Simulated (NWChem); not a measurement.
|  | SMILES | formula | geometry optimised at |
|---|---|---|---|
| A | [F][In] | InF, singlet | PBE0-D3(BJ)/def2-TZVP |
| B | S[Se][SiH3] | SiH4SeS | PBE0/def2-SVP |
| C | [Br][InH][Br] | InHBr2 | PBE0/def2-SVP |
| D | C(C(=O)C)[SiH3] | C3H8OSi | PBE-D3(BJ)/def2-SVP |

**Question.** Rank by static isotropic polarisability, lowest first, as NWChem gives it at PBE/def2-SVPD; def2 core potentials past Kr. Flexible species stand in one conformer each, which need not be the lowest.

**Answer.** A (40.6 bohr³), D (72.4 bohr³), B (82.9 bohr³), C (86.4 bohr³)
